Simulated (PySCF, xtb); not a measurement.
C₂HCl₂, SMILES Cl[C]=CCl (connectivity only; charge and spin as stated), charge +1, multiplicity 1.

GFN2-xTB (xtb) at its own geometry gives an orbital gap of 1.32 eV.

Geometry optimised at PBE0-D3(BJ)/def2-SVP. The multiplicity is an assumed one; other spin states were not compared. The isomer is the one that the SMILES or the coordinates give; other isomers of the formula were not compared.

What does B3LYP/def2-TZVPD run with PySCF give? (Estimate from the structure and the level; the computed values follow.)

gap 3.12 eV (levels -13.59 and -10.46 eV).
